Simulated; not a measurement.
Coupled-cluster diagnostics for La(NMe2)3 (C₆H₁₈LaN₃).

Geometry of the singlet (PBE-D4/def2-SVP):

```xyz
28

La    0.447    0.556   -0.287
N     0.808   -1.254   -1.702
C     1.973   -2.069   -1.443
C     0.030   -1.766   -2.806
H     1.725   -3.129   -1.172
H     2.569   -1.660   -0.591
H     2.674   -2.130   -2.317
H    -0.869   -1.136   -2.989
H     0.606   -1.801   -3.768
H    -0.340   -2.810   -2.632
N    -1.698    1.448   -0.398
C    -2.396    1.321   -1.657
C    -2.515    2.084    0.611
H    -3.329    0.701   -1.589
H    -1.752    0.829   -2.427
H    -2.709    2.307   -2.091
H    -1.968    2.167    1.576
H    -2.832    3.121    0.325
H    -3.461    1.521    0.825
N     1.237    0.243    1.878
C     2.121   -0.760    2.424
C     0.747    1.143    2.897
H     3.033   -0.323    2.911
H     2.477   -1.454    1.631
H     1.629   -1.393    3.208
H     0.064    1.911    2.460
H     0.163    0.627    3.703
H     1.564    1.708    3.420
```

In the def2 sets La takes a core potential; there is no spin–orbit coupling. Correlated methods freeze 9 core orbitals; core or outer-core shells of La are correlated, in sets that lack core-valence functions.

Problem. Estimate the CCSD(T) correlation energy, the shares of MP2 and (T), T1 and the reference's ⟨S²⟩ for: charge 0, singlet, own geometry in def2-TZVP; and the rough time on 2 threads of AMD EPYC 7R13 on a shared host and a share (18 GiB) of an NVIDIA H100 80GB HBM3.

Solution. 
```tsv
state	basis	correlation (eV)	MP2 share (%)	(T) share (%)	T1	⟨S²⟩ (pure)	wall time
charge 0, singlet, own geometry	def2-TZVP	-56.303	91.8	4.0	0.014	0.00 (0.00)	75 s
```
Customary marks for T1 are 0.02 (closed shells), 0.045 (open shells) and about 0.05 (3d metals). T1 stays under 0.02 throughout.
